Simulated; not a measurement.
Bh16+, configuration [Rn] 5f5.

All-electron calculation, non-relativistic Kohn-Sham, LDA (Slater exchange, Perdew-Wang correlation), spin-unpolarised, spherical densities, point nucleus; relativity is left out, which matters for an element this heavy. Program: a radial shooting solver on a logarithmic mesh with Libxc functionals.

Energy parts (eV):
part                       energy
total                  -996832.09
kinetic                 996617.32
electron-nucleus      -2331959.71
Hartree                 352917.55
exchange-correlation    -14407.25

Orbitals (lengths in bohr, moments of r in powers of bohr; r(90%) holds 90 % of the orbital's charge):
orbital	occ.	eigenvalue (eV)	<r>	r(90%)
1s	2	-137765.6	0.01412	0.0251
2s	2	-24947.91	0.05878	0.0899
2p	6	-24273.35	0.04947	0.0796
3s	2	-6884.945	0.1446	0.210
3p	6	-6543.172	0.1366	0.203
3d	10	-5902.398	0.1177	0.181
4s	2	-2144.982	0.3003	0.426
4p	6	-1978.631	0.2974	0.426
4d	10	-1665.857	0.2889	0.423
4f	14	-1226.949	0.2675	0.406
5s	2	-755.2483	0.5817	0.813
5p	6	-682.7043	0.5946	0.836
5d	10	-550.7396	0.6236	0.890
5f	5	-381.0577	0.6861	1.01
6s	2	-335.6385	1.081	1.49
6p	6	-306.1932	1.127	1.56

The highest occupied level is 6p at -306.19 eV. The electron density at the nucleus is 8.88e+05 e/bohr^3. For comparison, the ionisation energy in NIST's Atomic Spectra Database is 374 eV (theoretical). In exact Kohn-Sham theory the highest level is minus the ionisation energy, but local and semilocal functionals leave it too shallow, through self-interaction and a potential that decays too fast; potentials with the right tail come closer.

Beside tabulated values, note that spin-unpolarised runs miss the spin-polarisation part of the exchange energy of open shells.

The calculation behind this took 0.19 s on one thread (processor not recorded).
